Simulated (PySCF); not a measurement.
Geometries of 2 isomers of C6H4FNO2, from PBE0-D3(BJ)/def2-TZVP geometry optimisation, gas phase (PySCF). One conformer each, no zero-point energy, no frequencies.

Problem. Which isomer lies lower at this level?
A.
```xyz
14
angstrom
O      2.859    1.095    0.053
N      2.307    0.042    0.293
O      2.856   -0.959    0.693
C      0.858   -0.003    0.100
C      0.170    1.201    0.061
C     -1.202    1.216   -0.092
C     -1.891    0.017   -0.222
C     -1.210   -1.187   -0.200
C      0.163   -1.202   -0.035
F      0.777   -2.373   -0.044
H      0.743    2.114    0.157
H     -1.732    2.159   -0.111
H     -2.967    0.018   -0.347
H     -1.723   -2.134   -0.313
```
B.
```xyz
14
angstrom
O      2.819    1.214   -0.292
N      2.300    0.120   -0.353
O      2.886   -0.915   -0.583
C      0.856    0.044   -0.132
C      0.234   -1.192   -0.183
C     -1.130   -1.266    0.026
C     -1.827   -0.098    0.278
F     -3.141   -0.167    0.479
C     -1.211    1.140    0.330
C      0.154    1.211    0.121
H      0.824   -2.076   -0.384
H     -1.658   -2.211   -0.004
H     -1.800    2.026    0.531
H      0.683    2.153    0.151
```

Solution. B. That is `O=[N+]([O-])C1=CC=C(F)C=C1`, 7.0 kcal/mol below the other.

| SMILES | atoms numbered as above | E (Eh) | relative (kcal/mol) | relative (kJ/mol) | dipole (D) |
| --- | --- | --- | --- | --- | --- |
| O=[N+]([O-])c1ccc(F)cc1 | [O:1]=[N+:2]([O-:3])[c:4]1[cH:5][cH:6][c:7]([F:8])[cH:9][cH:10]1 | -535.63688 | 0.0 | 0.0 | 3.23 |
| O=[N+]([O-])c1ccccc1F | [O:1]=[N+:2]([O-:3])[c:4]1[cH:5][cH:6][cH:7][cH:8][c:9]1[F:10] | -535.62568 | 7.0 | 29.4 | 5.12 |

Run times: of two timed runs behind this (PBE0-D3(BJ)/def2-TZVP geometry optimisation; inputs of 14 atoms), the shorter took 3.8 min of wall time and the longer 13 min, on 2 threads of AMD EPYC or AMD EPYC 9R45. The hosts were shared with other jobs.
